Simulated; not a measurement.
Results of a calculation; reference values are marked as such.
Task: These are the eigenvalues of the occupied orbitals of an atom or ion with whole-number occupations (hartree). Level of theory: scalar-relativistic Kohn-Sham, PBE, spin-polarised, spherical densities, finite nucleus; Fermi nuclear charge, rms radius of each element as measured or else 0.836 A^(1/3) + 0.57 fm (a radial shooting solver on a logarithmic mesh with Libxc functionals).

1s down: -4149.732
1s up: -4149.732
2s up: -773.6948
2s down: -773.6948
2p up: -645.8049
2p down: -645.8049
3s up: -195.4801
3s down: -195.4766
3p up: -159.8536
3p down: -159.8499
3d up: -128.3093
3d down: -128.3064
4s up: -50.30496
4s down: -50.30263
4p up: -38.65370
4p down: -38.65178
4d up: -26.71323
4d down: -26.71116
4f up: -13.99340
4f down: -13.99002
5s up: -11.97894
5s down: -11.96684
5p up: -8.40148
5p down: -8.38491
5d up: -4.57761
5d down: -4.55603
6s up: -2.76464
6s down: -2.74056
6p up: -1.86122
6p down: -1.84029
5f up: -1.17268
6f up: -0.42170

Which element is it, and in what charge state? The configuration may be excited. Open shells, if any, are filled with parallel spins first.

Result: Z = 91, protactinium, charge +3: Pa3+ in [Rn] 5f1 6f1. The list shows which subshells hold electrons but not how many an open one holds; the 1s level, -4149.7 hartree, gives Z - s = 91.1 by -(Z - s)^2/2, which with screening and relativity narrows Z to a few neighbours, and the depths of the outer levels then fix element, charge and occupations together.

The calculation behind this took 0.35 s of wall time on one thread (processor not recorded).
